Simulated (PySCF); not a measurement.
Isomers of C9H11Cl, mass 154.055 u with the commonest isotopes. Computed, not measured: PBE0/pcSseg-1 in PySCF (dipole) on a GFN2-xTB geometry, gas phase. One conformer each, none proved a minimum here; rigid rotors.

Question: Order these by dipole moment, largest first.
A. `[CH3:1][CH2:2][CH2:3][C:4]1=[CH:5][CH:6]=[CH:7]/[C:8]1=[CH:9]/[Cl:10]` with C1–C2–C3–C4 -65°, C2–C3–C4–C5 101°
B. `[CH2:1]=[CH:2][C:3]1=[CH:4][C@H:5]([CH2:6][Cl:7])[CH2:8][CH:9]=[CH:10]1` with C1–C2–C3–C4 -170°, C4–C5–C6–Cl7 173°, C3–C4–C5–C6 91°, C4–C5–C8–C9 43°, C5–C8–C9–C10 -30°, C2–C3–C10–C9 -164°
C. `C#C[C@H]1[C@@H]2CCC[C@H]1[C@H]2Cl`
D. `[CH3:1][CH2:2][C:3]#[C:4][C:5]1=[CH:6][C@@H:7]([Cl:8])[CH2:9][CH2:10]1` with C5–C6–C7–Cl8 -104°, C6–C7–C9–C10 -21°, C7–C9–C10–C5 20°, C4–C5–C10–C9 168°

Answer: D (2.85 D), B (1.72 D), C (1.55 D), A (0.49 D).

Question: Order these by rotational constant C, smallest first.
A. `C#C[C@H]1[C@@H]2CCC[C@H]1[C@H]2Cl`
B. `[CH3:1][CH2:2][C:3]#[C:4][C:5]1=[CH:6][C@@H:7]([Cl:8])[CH2:9][CH2:10]1` with C5–C6–C7–Cl8 -104°, C6–C7–C9–C10 -21°, C7–C9–C10–C5 20°, C4–C5–C10–C9 168°
C. `[CH3:1][CH2:2][CH2:3][C:4]1=[CH:5][CH:6]=[CH:7]/[C:8]1=[CH:9]/[Cl:10]` with C1–C2–C3–C4 -65°, C2–C3–C4–C5 101°
D. `[CH2:1]=[CH:2][C:3]1=[CH:4][C@H:5]([CH2:6][Cl:7])[CH2:8][CH:9]=[CH:10]1` with C1–C2–C3–C4 -170°, C4–C5–C6–Cl7 173°, C3–C4–C5–C6 91°, C4–C5–C8–C9 43°, C5–C8–C9–C10 -30°, C2–C3–C10–C9 -164°

Answer: B (396.2 MHz), D (522.4 MHz), C (650.3 MHz), A (790.2 MHz).

Question: Order these by out-of-plane moment Σ m c² = (Ia + Ib − Ic)/2, smallest first.
A. `[CH3:1][CH2:2][C:3]#[C:4][C:5]1=[CH:6][C@@H:7]([Cl:8])[CH2:9][CH2:10]1` with C5–C6–C7–Cl8 -104°, C6–C7–C9–C10 -21°, C7–C9–C10–C5 20°, C4–C5–C10–C9 168°
B. `C#C[C@H]1[C@@H]2CCC[C@H]1[C@H]2Cl`
C. `[CH3:1][CH2:2][CH2:3][C:4]1=[CH:5][CH:6]=[CH:7]/[C:8]1=[CH:9]/[Cl:10]` with C1–C2–C3–C4 -65°, C2–C3–C4–C5 101°

Answer: A (39.94 u·Å²), C (45.75 u·Å²), B (87.79 u·Å²).

```csv
SMILES,point group,Ia (u·Å²),Ib (u·Å²),Ic (u·Å²),κ,μa (D),μb (D),μc (D)
CCCC1=CC=C/C1=C/Cl,C1,398.73,469.96,777.19,0.38,0.09,0.37,0.30
C#C[C@H]1[C@@H]2CCC[C@H]1[C@H]2Cl,Cs,292.79,522.31,639.52,-0.62,0.91,1.25,0.00
CCC#CC1=C[C@@H](Cl)CC1,C1,182.09,1173.33,1275.53,-0.97,2.24,1.50,0.93
C=CC1=C[C@H](CCl)CC=C1,C1,175.01,884.48,967.50,-0.96,1.70,0.18,0.24
```

Run times: 4 timed runs behind this (PBE0/pcSseg-1 NMR shielding; inputs of 21 atoms) took 30 to 73 s of wall time each, on one thread of AMD EPYC 9R45 or Arm Neoverse V1 (where recorded). Some hosts were shared with other jobs, which can slow a run.
